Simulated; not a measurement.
Reaction (formal exchange of groups at a C–C bond): `CCC(CC)C(C)C` + `C[CH](C)[GaH2]` → `C[CH](C)[GaH][CH](C)C` + `CCCCC`

Isolated molecules relaxed with PBE0-D4/def2-TZVP; ΔE leaves out vibrations. CBS: MP2 limit from def2 TZ/QZ plus the TZ coupled-cluster correction, frozen cores. DFT in def2-TZVPP. B3LYP here is the variant with VWN-RPA as its local correlation; programs differ in this. For Ga outer-core shells are correlated without core-valence functions, which leaves a few kJ/mol of doubt a bond. Scalar relativity is left out up to krypton. One conformer a species, not always the lowest.

```csv
level,ΔE (kJ/mol),difference from CCSD(T)/CBS
PBE-D4,-21.1,-4.1
r2SCAN-D4,-16.4,0.6
PBE0-D4,-16.9,0.1
B3LYP-D4,-20.2,-3.2
ωB97X-V,-10.7,6.3
ωB97M-V,-10.2,6.8
B2PLYP,-23.7,-6.7
PBE,-28.3,-11.3
r2SCAN,-18.8,-1.8
PBE0,-23.2,-6.2
B3LYP,-31.0,-14.0
HF/def2-TZVPP,-24.2,-7.2
MP2/def2-TZVPP,-13.9,3.1
SCS-MP2/def2-TZVPP,-16.2,0.8
CCSD/def2-TZVPP,-15.6,1.4
CCSD(T)/def2-TZVPP,-13.6,3.4
HF/def2-QZVPP,-23.4,-6.4
MP2/def2-QZVPP,-15.6,1.4
SCS-MP2/def2-QZVPP,-17.5,-0.5
HF/CBS(def2),-23.3,-6.3
MP2/CBS(def2),-17.3,-0.3
CCSD/CBS(def2),-19.0,-2.0
CCSD(T)/CBS,-17.0,0
```

Largest T1 diagnostic among the species: 0.011.

From PBE to PBE0 (25 % exact exchange), in def2-TZVPP and without D4, ΔE moves by +5.2 kJ/mol. In def2-TZVPP, CCSD(T) changes the Hartree–Fock value by +10.6 kJ/mol (the triples alone add +2.0 kJ/mol) and MP2 changes it by +10.3 kJ/mol.

CCSD(T)/CBS has its own doubt, a few kJ/mol and more with outer-core shells, so smaller differences from it don't rank the levels.

Wall-clock times of runs on species here (13 to 26 atoms): PBE0-D4/def2-TZVPP single point (4 runs), 2.6 to 9.5 s each on 2 to 6 threads, plus one NVIDIA H100 GPU for 3 of the runs; PBE0-D4/def2-TZVP vibrational analysis, 2.5 min on 4 threads. They ran on AMD EPYC 7R13 or Arm Neoverse V2 (where recorded). Some hosts and some GPUs were shared with other jobs. The program was a development build.
